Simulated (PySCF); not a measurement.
Several orderings of computed values.

Each SMILES stands for a single optimised conformer of the isolated species, non-relativistic unless stated; the electronic structure was computed with PySCF and density fitting.

Dipoles, sizes and rotational constants follow the conformer. The torsions of the flexible species, by atom-mapped SMILES:
- `[H]/[N:5]=[C:4](/[CH2:3][CH:2]=[CH2:1])[CH:6]=[CH2:7]`: C1–C2–C3–C4 -115°, C2–C3–C4–N5 -110°, C3–C4–C6–C7 161°
- `[CH:1]#[C:2][CH2:3][N:4]([CH3:5])[SiH2:6][PH2:7]`: C2–C3–N4–C5 70°, C3–N4–Si6–P7 -172°, H–P7–Si6–N4 170°, H–P7–Si6–N4 -97°
- `[CH2:1]=[N:2][SiH:3]([PH2:4])[PH2:5]`: C1–N2–Si3–P4 -12°, H–P4–Si3–N2 -81°, H–P4–Si3–N2 -174°, H–P5–Si3–N2 36°, H–P5–Si3–N2 -57°
- `[CH:1]#[C:2]/[C:3](=[CH:4]\[O:5][CH3:6])[O:7][CH:8]([F:9])[F:10]`: C3–C4–O5–C6 -2°, C2–C3–O7–C8 -140°, C3–O7–C8–F9 153°
- `[CH2:1]=[CH:2][C:3](=[CH2:4])[O:5]/[CH:6]=[CH:7]\[F:8]`: C1–C2–C3–C4 180°, C2–C3–O5–C6 -160°, C3–O5–C6–C7 -163°
- `[CH2:1]=[C:2]1[CH2:3][CH2:4][C@@:5]1([F:6])[CH2:7][F:8]`: C4–C5–C7–F8 48°
- `[CH2:1]=[CH:2]/[C:3](=[CH:4]/[CH3:5])[C:6](=[O:7])[F:8]`: C1–C2–C3–C4 158°, C2–C3–C6–O7 151°

The conformers of `F[C@@H]1CC=C[C@@H](F)C1` aren't listed.

Question: Rank by electronic spatial extent ⟨r²⟩ about the centre of nuclear charge, highest first (PBE0/def2-SVPD at GFN2-xTB geometries).
A. `C=N[SiH](P)P`
B. `C=CC(=C)O/C=C\F`
C. `C#C/C(=C\OC)OC(F)F`
D. `P[SiH2]N(C)CC#C`
E. `C#CC#CC(C)=O`
F. `C(/CC=C)(=N\[H])C=C`
G. `C=C1CC[C@@]1(F)CF`
H. `c1n(c(cc1)C)C`

Answer: C (1714 bohr²), D (1458 bohr²), B (1186 bohr²), E (1061 bohr²), A (1005 bohr²), F (906 bohr²), G (875 bohr²), H (709 bohr²).

Question: Rank by dipole moment, lowest first (PBE0/def2-SVPD at GFN2-xTB geometries).
A. `N(/[H])=C(/C=C)CC=C`
B. `C#C/C(=C\OC)OC(F)F`
C. `C=N[SiH](P)P`
D. `C#CC#CC(=O)C`
E. `C#CCN(C)[SiH2]P`

Answer: E (0.66 D), C (1.29 D), A (2.15 D), D (3.41 D), B (3.96 D).

Question: Give the two extremes of that set in atomic units.

Answer: `C#CCN(C)[SiH2]P`: 0.26 au; `C#C/C(=C\OC)OC(F)F`: 1.56 au.

Question: Rank by HOMO–LUMO gap, highest first (PBE0/def2-SVPD at GFN2-xTB geometries).
A. `C=C1CC[C@@]1(F)CF`
B. `CC1=CC=CN1C`
C. `C#CC#CC(C)=O`
D. `[H]/N=C(\C=C)CC=C`

Answer: A (7.20 eV), B (6.35 eV), D (5.84 eV), C (5.41 eV).

Question: Rank by smallest rotational constant, highest first (GFN2-xTB).
A. `C=CC(=C)O/C=C\F`
B. `C#CCN(C)[SiH2]P`
C. `C=C1CC[C@@]1(F)CF`
D. `C#C/C(=C\OC)OC(F)F`
E. `Cn1cccc1C`

Answer: E (1.816 GHz), C (1.736 GHz), A (0.930 GHz), B (0.811 GHz), D (0.611 GHz).

Question: Rank by static isotropic polarisability, highest first (PBE0/def2-SVPD at GFN2-xTB geometries).
A. `C(=C)/C(CC=C)=N\[H]`
B. `C=C1CC[C@@]1(F)CF`
C. `C=CC(=C)O/C=C\F`
D. `F[C@@H]1CC=C[C@@H](F)C1`
E. `Cc1cccn1C`
F. `C#CCN(C)[SiH2]P`
G. `C=N[SiH](P)P`

Answer: F (107.1 au), G (102.2 au), C (83.5 au), A (81.0 au), E (76.4 au), B (70.7 au), D (68.8 au).

Question: Rank by lowest singlet excitation, highest first (TDDFT PBE0/def2-SVPD at GFN2-xTB geometries).
A. `C(C#CC(C)=O)#C`
B. `[C@@H]1(F)CC=C[C@@H](F)C1`
C. `[H]/N=C(\C=C)CC=C`
D. `C#CCN(C)[SiH2]P`
E. `C=C/C(=C/C)C(=O)F`
F. `C=N[SiH](P)P`
G. `C1CC(=C)[C@@]1(CF)F`

Answer: B (7.12 eV), G (6.63 eV), D (5.63 eV), E (4.72 eV), C (4.29 eV), F (3.96 eV), A (3.62 eV).

Question: By how much do the two ends of that ranking differ?

Answer: By 3.50 eV, between `F[C@@H]1CC=C[C@@H](F)C1` and `C#CC#CC(C)=O`.

Cost: 10 timed runs behind this (TDDFT PBE0/def2-SVPD; inputs of 11 to 17 atoms) needed 16 to 60 s of wall time each (median 38 s), on one thread of various Arm Neoverse and Intel Xeon processors (where recorded). Some hosts were shared, so the times are rough.
